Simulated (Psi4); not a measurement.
The aim was a calculation of C₃H₇ (SMILES [CH2-]CC), charge -1, singlet, geometry from GFN2-xTB (a gas-phase anion, which may not be bound at this level) with MP2/3-21G in Psi4.

The Psi4 input:
```
memory 2 GB

molecule {
-1 3
  C     0.00186015    0.10449024    0.56640373
  C    -0.00172720    1.41771511   -0.19203030
  C     0.00006446   -1.22825686   -0.25191409
  H    -0.88084995    0.06118922    1.22991746
  H     0.88915671    0.06252487    1.22385812
  H     0.00293214   -2.12288703    0.38856881
  H     0.88547984    1.38891864   -0.89834554
  H    -0.89370483    1.38757606   -0.89225478
  H    -0.88482823   -1.27117245   -0.89022816
  H     0.88062988   -1.26984023   -0.89627193
}

set basis 3-21g
set reference uhf

energy('mp2')
print_variables()
```

Output, abridged:

```
    SCF Algorithm Type (re)set to DF.

   => Loading Basis Set <=

    Name: 3-21G
    Role: ORBITAL
    Keyword: BASIS

         ---------------------------------------------------------
                                   SCF
               by Justin Turney, Rob Parrish, Andy Simmonett
                          and Daniel G. A. Smith
                              UHF Reference
         ---------------------------------------------------------

  ==> Geometry <==

    Molecular point group: c1
    Full point group: C1

    Geometry (in Angstrom), charge = -1, multiplicity = 3:

       Center              X                  Y                   Z               Mass
    ------------   -----------------  -----------------  -----------------  -----------------
         C            0.001832854265     0.063846896433     0.549471657619    12.000000000000
         C           -0.001754495735     1.377071766433    -0.208962372381    12.000000000000
         C            0.000037164265    -1.268900203567    -0.268846162381    12.000000000000
         H           -0.880877245735     0.020545876433     1.212985387619     1.007825032230
         H            0.889129414265     0.021881526433     1.206926047619     1.007825032230
         H            0.002904844265    -2.163530373567     0.371636737619     1.007825032230
         H            0.885452544265     1.348275296433    -0.915277612381     1.007825032230
         H           -0.893732125735     1.346932716433    -0.909186852381     1.007825032230
         H           -0.884855525735    -1.311815793567    -0.907160232381     1.007825032230
         H            0.880602584265    -1.310483573567    -0.913204002381     1.007825032230

  Running in c1 symmetry.

  Rotational constants: A =      1.04091  B =      0.28710  C =      0.25768 [cm^-1]
  Rotational constants: A =  31205.78451  B =   8607.18286  C =   7724.91536 [MHz]
  Nuclear repulsion =   74.930544060793906

  Charge       = -1
  Multiplicity = 3
  Electrons    = 26
  Nalpha       = 14
  Nbeta        = 12

  ==> Algorithm <==

  SCF Algorithm Type is DF.
  DIIS enabled.
  MOM disabled.
  Fractional occupation disabled.
  Guess Type is SAD.
  Energy threshold   = 1.00e-08
  Density threshold  = 1.00e-08
  Integral threshold = 1.00e-12

  ==> Primary Basis <==

  Basis Set: 3-21G
    Blend: 3-21G
    Number of shells: 29
    Number of basis functions: 41
    Number of Cartesian functions: 41
    Spherical Harmonics?: false
    Max angular momentum: 1

[...]
  @DF-UHF Final Energy:  -116.70164272343759
    Total Energy =                       -116.7016427234375868
[...]
 Magnitude           :                                                    0.4109415

 ------------------------------------------------------------------------------------

  //>>>>>>>>>>>>>>>>>>>>>>>>>>>>>>>>>>>//
  //               DFMP2               //
  //<<<<<<<<<<<<<<<<<<<<<<<<<<<<<<<<<<<//

   => Loading Basis Set <=

    Name: (3-21G AUX)
    Role: RIFIT
    Keyword: DF_BASIS_MP2

	 --------------------------------------------------------
	                          DF-MP2
	      2nd-Order Density-Fitted Moller-Plesset Theory

	        Rob Parrish, Justin Turney, Andy Simmonett,
	           Ed Hohenstein, and C. David Sherrill
	 --------------------------------------------------------

	 --------------------------------------------------------
	                 NBF =    41, NAUX =   242
	 --------------------------------------------------------
	   CLASS    FOCC     OCC    AOCC    AVIR     VIR    FVIR
	   ALPHA       0      14      14      27      27       0
	    BETA       0      12      12      29      29       0
	 --------------------------------------------------------

	-----------------------------------------------------------
	 ==================> DF-MP2 Energies <====================
	-----------------------------------------------------------
	 Reference Energy          =    -116.7016427234375868 [Eh]
	 Singles Energy            =      -0.0000000000000000 [Eh]
	 Same-Spin Energy          =      -0.0630809793928068 [Eh]
	 Opposite-Spin Energy      =      -0.2192622117632693 [Eh]
	 Correlation Energy        =      -0.2823431911560761 [Eh]
	 Total Energy              =    -116.9839859145936600 [Eh]
	-----------------------------------------------------------
	 ================> DF-SCS-MP2 Energies <==================
	-----------------------------------------------------------
	 SCS Same-Spin Scale       =       0.3333333333333333 [-]
	 SCS Opposite-Spin Scale   =       1.2000000000000000 [-]
	 SCS Same-Spin Energy      =      -0.0210269931309356 [Eh]
	 SCS Opposite-Spin Energy  =      -0.2631146541159232 [Eh]
	 SCS Correlation Energy    =      -0.2841416472468588 [Eh]
	 SCS Total Energy          =    -116.9857843706844420 [Eh]
	-----------------------------------------------------------

  Variable Map:
  ----------------------------------------------------------------------------
[...]
  Array Variable Map:
  ----------------------------------------------------------------------------
[...]
[...]
```

Task: Find the mistake and give the fix.

Result: The multiplicity was typed as 3. The run ends without an error, but with the wrong result: -116.98399 Eh against -117.16667 Eh for the correct input (114.6 kcal/mol). Mend: -1 1.
```diff
 molecule {
--1 3
+-1 1
 set basis 3-21g
-set reference uhf
```
